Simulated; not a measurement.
Calculated with an electronic-structure code (gas phase, PBE0-D4/def2-TZVP geometries, no zero-point term in ΔE). CCSD(T)/CBS adds triple-zeta CCSD(T) − MP2 to the extrapolated MP2 energy (def2 sets, frozen cores). This one scheme is used for every species. Functionals use def2-TZVPP.

`FC1C(F)(F)C1(F)F` + H₂ → `FC1(F)CC1(F)F` + H–F  (hydrogenolysis of a C–F bond)

`FC1C(F)(F)C1(F)F`:

Z-matrix (Å, degrees):
```
C
C 1 1.514
C 1 1.514 2 59.3
F 1 1.342 2 119.4 3 108.7
H 1 1.087 2 116.3 3 -106.4
F 2 1.326 1 118.8 3 -108.0
F 2 1.331 1 118.5 3 110.6
F 3 1.325 1 118.8 2 108.0
F 3 1.331 1 118.4 2 -110.6
```

H₂:

Z-matrix (Å, degrees):
```
H
H 1 0.746
```

`FC1(F)CC1(F)F`:

Cartesian coordinates in Å:
```
F -0.241 -0.487 -1.859
C -0.159 -0.626 -0.536
F -0.397 -1.888 -0.177
C 0.868 0.167 0.219
C -0.596 0.481 0.345
F -1.066 1.606 -0.193
F -1.221 0.206 1.490
H 1.340 -0.319 1.064
H 1.472 0.861 -0.353
```

H–F:

```xyz
2

F    -0.099   -0.182   -0.411
H     0.099    0.182    0.411
```

| level | ΔE (kJ/mol) |
| --- | --- |
| PBE0-D4 | -139.6 |
| HF/def2-QZVPP | -145.6 |

(1) What does CCSD(T)/CBS give? (An estimate is asked.)

Largest T1 diagnostic among the species: 0.012.

Answers

(1) Computed: -148.6 kJ/mol. The listed levels differ from it by 9.0, 3.0 kJ/mol.

Leaving LDA and LC-ωPBE aside and taking each functional with its dispersion term where it has one, the values, not all of them listed here, spread over 22.9 kJ/mol, from PBE-QIDH to BLYP-D4. From PBE to PBE0 (25 % exact exchange), in def2-TZVPP and without D4, ΔE moves by −9.2 kJ/mol. At CCSD(T), def2-SVP lies +20.1 kJ/mol from the extrapolated value and def2-TZVPP +4.6 kJ/mol.

CCSD(T)/CBS has its own doubt, a few kJ/mol and more with outer-core shells, so smaller differences from it don't rank the levels.

Wall-clock times of runs on species here (2 to 9 atoms): CCSD(T)/def2-QZVPP single point (2 runs), 0.15 to 0.75 s each on 2 threads; LC-wPBE/def2-TZVPP single point (2 runs), 2.4 to 2.9 s each on 4 threads; PBE0-D4/def2-TZVP relaxation (4 runs), 0.15 to 28 s each on 2 to 4 threads; CCSD(T)/def2-TZVPP single point (4 runs), 0.1 s to 8.6 min each on 2 to 4 threads. The processor was Arm Neoverse V1 (where recorded). Some hosts were shared with other jobs. The program was a development build.
